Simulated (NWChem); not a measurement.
```
          SMILES  formula  geometry optimised at
-  -------------  -------  ---------------------
A  ClC(Br)(Br)Br   CBr3Cl          PBE0/def2-SVP
B       BrC(C)Br  C2H4Br2          PBE0/def2-SVP
C     Br[SiH2]Br  SiH2Br2          PBE0/def2-SVP
D     C[SiH](C)C  C3H10Si          PBE0/def2-SVP
```

### Question
Rank by dipole moment, lowest first, as NWChem gives it at PBE/def2-TZVPD.

### Answer
A (0.04 D), D (0.59 D), C (0.98 D), B (1.92 D)
